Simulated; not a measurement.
Reactions of GaH₃S₂, SMILES `[SH][GaH][SH]`.

Calculated with an electronic-structure code (gas phase, PBE0-D4/def2-TZVP geometries, no zero-point term in ΔE). CCSD(T)/CBS is the MP2 limit (def2-TZVPP, def2-QZVPP) plus CCSD(T) − MP2 in def2-TZVPP, frozen cores. This one scheme is used for every species, atoms too. Functionals use def2-TZVPP. No spin–orbit coupling; open shells (•) take unrestricted orbitals. def2 core potentials past Kr. For Br, Ga, Sn outer-core shells are correlated without core-valence functions, so the limit isn't a true one: a few kJ/mol of doubt a bond, and 10 to 20 or more in all where bonds break to atoms. Scalar relativity is left out up to krypton. Each species was taken in one conformer, which may not be the lowest.

| reaction | CCSD(T)/CBS(def2) (kJ/mol) |
| --- | --- |
| `[SH][GaH][SH]` + CH₃NH₂ → `C[NH][GaH][SH]` + H₂S | 48 |
| `[SH][GaH][SH]` + H–F → `[F][GaH][SH]` + H₂S | ? |
| `[SH][GaH][SH]` + H₂O → `[OH][GaH][SH]` + H₂S | ? |
| `[SH][GaH][SH]` + SiH₄ → `[SiH3][GaH][SH]` + H₂S | 73 |
| `[SH][GaH][SH]` + CH₃OH → `C[O][GaH][SH]` + H₂S | 35 |
| `[SH][GaH][SH]` → `[SH][Ga][SH]`• + H• | 357 |
| `[SH][GaH][SH]` + `C[SiH2]C(O)F` → `[OH][GaH][SH]` + `C[SiH2]C(F)S` | 16 |
| `[SH][GaH][SH]` + H• → `[SH][Ga][SH]`• + H₂ | -103 |
| `[SH][GaH][SH]` + `[NH2][Zn][Br]` → `[NH2][Ga]([SH])[SH]` + `[ZnH][Br]` | ? |
| `[SH][GaH][SH]` + `[F][SnH2][SH]` → `[SH][Ga]([SH])[SH]` + `[F][SnH3]` | -18 |

(1) Fill in the missing values. (Best estimate.)

Largest T1 diagnostic: 0.015, for `[SH][Ga][SH]`•.

Results:

(1) The calculation gave: `[SH][GaH][SH]` + H–F → `[F][GaH][SH]` + H₂S: +8.2 kJ/mol; `[SH][GaH][SH]` + H₂O → `[OH][GaH][SH]` + H₂S: +35.2 kJ/mol; `[SH][GaH][SH]` + `[NH2][Zn][Br]` → `[NH2][Ga]([SH])[SH]` + `[ZnH][Br]`: -25.7 kJ/mol.

Wall times of runs on species here (2 to 12 atoms): PBE0-D4/def2-TZVPP single point (22 runs), 0.05 to 4.3 s each; PBE0-D4/def2-TZVP vibrational analysis (19 runs), 0.15 s to 3.7 min each. They ran on 2 to 4 threads of various AMD EPYC, Arm Neoverse and Intel Xeon processors (where recorded). Some hosts were shared with other jobs. The program was a development build.
